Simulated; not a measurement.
All-electron atom: Md I in [Rn] 5f13 7s2.

Method: non-relativistic Kohn-Sham, PBE, spin-unpolarised, spherical densities, point nucleus; relativity is left out, which matters for an element this heavy; computed with a radial shooting solver on a logarithmic mesh with Libxc functionals.

Energy parts (eV):
| part | energy |
|---|---|
| total | -871742.52 |
| kinetic | 871582.11 |
| electron-nucleus | -2069223.78 |
| Hartree | 339731.79 |
| exchange-correlation | -13832.65 |

Orbitals (lengths in bohr, moments of r in powers of bohr; <r^-3> diverges for s and p1/2; r(max) is where P^2 peaks; r(90%) holds 90 % of the orbital's charge):
orbital  occ.  eigenvalue (eV)    r(max)      <r^2>  <r^-3>  r(90%)
1s          2        -121941.5  0.009938  0.0002990       -  0.0266
2s          2        -21546.22   0.05363   0.004558       -  0.0955
2p          6        -20912.74   0.04146   0.003338   37670  0.0846
3s          2        -5589.466    0.1441    0.02707       -   0.224
3p          6        -5272.976    0.1347    0.02458    8702   0.217
3d         10        -4681.554    0.1046    0.01843    1601   0.193
4s          2        -1471.330    0.3105     0.1177       -   0.459
4p          6        -1320.251    0.3063     0.1169    2353   0.461
4d         10        -1037.208    0.2926     0.1133   402.7   0.462
4f         14        -641.0054    0.2437     0.1009   109.3   0.451
5s          2        -317.8716    0.6228     0.4748       -   0.917
5p          6        -255.8832    0.6371     0.5101   604.1   0.956
5d         10        -145.5676    0.6711     0.6113   88.33    1.06
5f         13         -14.9048    0.7740      1.206   13.72    1.58
6s          2         -39.8237     1.349      2.531       -    2.15
6p          6         -23.2942     1.482      3.305   81.43    2.49
6d          0          -2.1642     2.138      12.81   3.613    5.33
7s          2          -3.3631     3.943      23.87       -    6.75
7p          0          -1.3423     5.030      42.19   4.127    9.09

The highest occupied level is 7s at -3.363 eV. Summed over all electrons, <r^2> = 102.3 bohr^2, which gives a Langevin (diamagnetic) susceptibility term of -81 x 10^-6 cm^3/mol. The electron density at the nucleus is 7.46e+05 e/bohr^3. Virial ratio -V/T = 2.00018.

Timing: the run behind this took 0.14 s of wall time on one thread (processor not recorded).
